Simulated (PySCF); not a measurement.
Intended: H$_{3}$ClSi, triplet, at the geometry of the source list (a higher spin typed on purpose: for a closed-shell molecule this is an excited state), CASSCF(4,5)/STO-3G in PySCF.

PySCF was given this input:
```python
from pyscf import gto, scf, mcscf
import numpy

mol = gto.M(
    atom='''
Si   -0.13090000   -0.00340000   -0.00720000
Cl    1.87700000    0.05300000    0.07000000
H    -0.51890000   -0.98540000   -1.01310000
H    -0.60640000    1.32800000   -0.36020000
H    -0.62080000   -0.39220000    1.31050000
''',
    basis='sto-3g',
    spin=2,
    verbose=4,
)

mf = scf.ROHF(mol)
mf.kernel()
mc = mcscf.CASSCF(mf, 5, 4)
mc.fix_spin_(ss=2.0)
mc.max_cycle_macro = 1
mc.kernel()
occ = numpy.linalg.eigvalsh(mc.fcisolver.make_rdm1(mc.ci, mc.ncas, mc.nelecas))[::-1]
ss = mc.fcisolver.spin_square(mc.ci, mc.ncas, mc.nelecas)[0]
print('natural occupations', occ.round(4), ' <S^2>', round(ss, 4))
```

The log (banner, timings and long lists left out):

```
******** <class 'pyscf.mcscf.mc1step.CASSCF'> ********
CAS (3e+1e, 5o), ncore = 15, nvir = 1
max_cycle_macro = 1
max_cycle_micro = 4
conv_tol = 1e-07
conv_tol_grad = None
orbital rotation max_stepsize = 0.02
orbital rotation threshold for CI restart = 0.01
augmented hessian ah_max_cycle = 30
augmented hessian ah_conv_tol = 1e-12
augmented hessian ah_linear dependence = 1e-14
augmented hessian ah_level shift = 1e-08
augmented hessian ah_start_tol = 2.5
augmented hessian ah_start_cycle = 3
augmented hessian ah_grad_trust_region = 3
kf_trust_region = 3
kf_interval = 4
ci_response_space = 4
ci_grad_trust_region = 3
with_dep4 0
natorb = False
canonicalization = True
sorting_mo_energy = False
ao2mo_level = 2
internal_rotation = False
******** <class 'pyscf.fci.addons.SpinPenaltyFCISolver'> ********
max. cycles = 50
conv_tol = 1e-08
davidson only = True
linear dependence = 1e-12
level shift = 0.001
max iter space = 12
nroots = 1
pspace_size = 400
spin = None
CASCI E = -741.601047090221  S^2 = 2.0000000
Set conv_tol_grad to 0.000316228
macro iter   1 ( 21 JK    4 micro), CASSCF E = -741.601746845712  dE = -6.99755491e-04  S^2 = 2.0000000
               |grad[o]|=0.0144  |grad[c]|=0.00448  |ddm|=0.00238  |maxRot[o]|=0.225
1-step CASSCF not converged,   1 macro ( 21 JK   4 micro) steps
CASSCF canonicalization
Density matrix diagonal elements [1.99097109 1.00041863 1.00002028 0.00586968 0.00272033]
CASSCF energy = -741.601746845712
CASCI E = -741.601746845712  E(CI) = -3.13291927053638  S^2 = 2.0000000
natural occupations [1.9910e+00 1.0005e+00 9.9990e-01 8.2000e-03 4.0000e-04]  <S^2> 2.0
```

Problem. Diagnose this run.

Solution. max_cycle_macro is too small. The run doesn't converge: `1-step CASSCF not converged,   1 macro ( 21 JK   4 micro) steps`. Mend: leave the default.
```diff
 mc.fix_spin_(ss=2.0)
-mc.max_cycle_macro = 1
 mc.kernel()
```
The mended run converges to -741.61321 Eh.
